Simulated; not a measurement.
Reactions of `[F][AlH][SiH2]Cl`.

Calculated with an electronic-structure code (gas phase, PBE0-D4/def2-TZVP geometries, no zero-point term in ΔE). CCSD(T)/CBS adds triple-zeta CCSD(T) − MP2 to the extrapolated MP2 energy (def2 sets, frozen cores). This one scheme is used for every species. Functionals use def2-TZVPP. For Ge outer-core shells are correlated without core-valence functions, which leaves a few kJ/mol of doubt a bond. Scalar relativity is left out up to krypton. One conformer a species, not always the lowest.

```csv
reaction,CCSD(T)/CBS(def2) (eV)
`[F][AlH][SiH2]Cl` + `BN[SiH2][SiH3]` → `BN([SiH2][SiH3])[SiH2]Cl` + `[F][AlH2]`,-0.61
`[F][AlH][SiH2]Cl` + `CN[SiH3]` → `C[N]([SiH3])[AlH][F]` + `[SiH3]Cl`,?
`[F][AlH][SiH2]Cl` + `CN([SiH3])[SiH](O)O` → `C[N]([SiH3])[AlH][F]` + `O[SiH](O)[SiH2]Cl`,-0.08
`[F][AlH][SiH2]Cl` + `BC(=C)[O][GeH3]` → `B[C](=C)[AlH][F]` + `Cl[SiH2][O][GeH3]`,-1.96
`[F][AlH][SiH2]Cl` + `N[SiH2]N` → `N[SiH2][NH][AlH][F]` + `[SiH3]Cl`,?
`[F][AlH][SiH2]Cl` + `CC(N)=O` → `CC(=O)N[SiH2]Cl` + `[F][AlH2]`,-0.69
`[F][AlH][SiH2]Cl` + `N[Si](Cl)(Cl)Cl` → `Cl[SiH2]N[Si](Cl)(Cl)Cl` + `[F][AlH2]`,-0.71
`[F][AlH][SiH2]Cl` + `BN` → `BN[SiH2]Cl` + `[F][AlH2]`,-0.54
`[F][AlH][SiH2]Cl` + `CC(=N)N` → `N=[C](N)[AlH][F]` + `C[SiH2]Cl`,?
`[F][AlH][SiH2]Cl` + `CC(C)N` → `CC(C)[NH][AlH][F]` + `[SiH3]Cl`,-1.01
```

Question: Fill in the missing values. (Estimate.)

Answer: the program gave: `[F][AlH][SiH2]Cl` + `CN[SiH3]` → `C[N]([SiH3])[AlH][F]` + `[SiH3]Cl`: -1.07 eV; `[F][AlH][SiH2]Cl` + `N[SiH2]N` → `N[SiH2][NH][AlH][F]` + `[SiH3]Cl`: -1.11 eV; `[F][AlH][SiH2]Cl` + `CC(=N)N` → `N=[C](N)[AlH][F]` + `C[SiH2]Cl`: -0.30 eV.

Largest T1 diagnostic: 0.014, for `N=[C](N)[AlH][F]`.

Wall-clock times of runs on species here (4 to 15 atoms): PBE0-D4/def2-TZVPP single point (25 runs), 0.3 to 22 s each on 2 to 4 threads, plus one NVIDIA H100 GPU for 5 of the runs; PBE0-D4/def2-TZVP vibrational analysis (16 runs), 3 s to 7.6 min each on 2 to 4 threads. They ran on various AMD EPYC, Arm Neoverse and Intel Xeon processors (where recorded). Some hosts and some GPUs were shared, so the times are rough. The program was a development build.
